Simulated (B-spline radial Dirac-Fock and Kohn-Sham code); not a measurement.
Two-hole binding energies of Md⁺

System: Md⁺, [Rn] 5f12 7s2 (an excited configuration).

Calculated with a radial finite-basis atomic code, using multi-electron Dirac-Fock with separately optimised hole states, Breit and Lamb-shift corrections added in first order. U is the two-hole binding energy less the two single-hole energies, the effective repulsion of the holes after relaxation. Each two-hole energy is an average over J within one jj subconfiguration.

```
          holes  E(a) (eV)  E(b) (eV)  E(ab) (eV)  U (eV)
   1s⁻¹ 2p3/2⁻¹   145541.1    21375.3    167419.9   503.5
   1s⁻¹ 3d3/2⁻¹   145541.1     4911.6    150614.0   161.2
2p1/2⁻¹ 2p3/2⁻¹    27457.7    21375.3     49219.3   386.4
   2s⁻¹ 3p3/2⁻¹    28417.0     5582.6     34135.8   136.1
   2s⁻¹ 3d5/2⁻¹    28417.0     4638.9     33201.2   145.3
2p1/2⁻¹ 3p3/2⁻¹    27457.7     5582.6           ?       ?
2p3/2⁻¹ 3p1/2⁻¹    21375.3     7029.0     28566.4   162.1
2p3/2⁻¹ 3d3/2⁻¹    21375.3     4911.6     26443.8   156.9
2p3/2⁻¹ 3d5/2⁻¹    21375.3     4638.9     26156.6   142.4
        3p1/2⁻²     7029.0     7029.0     14180.0   122.0
3p1/2⁻¹ 3p3/2⁻¹     7029.0     5582.6     12710.9    99.2
4d3/2⁻¹ 4d5/2⁻¹     1129.9     1059.7      2229.2    39.6
        5p1/2⁻²      409.2      409.2       842.4    24.0
5d3/2⁻¹ 5d5/2⁻¹      179.8      164.5       364.0    19.7
```

Question: Give the missing two-hole energy and U.

Answer: E(ab) = 33185.3 eV and U = 145.0 eV.
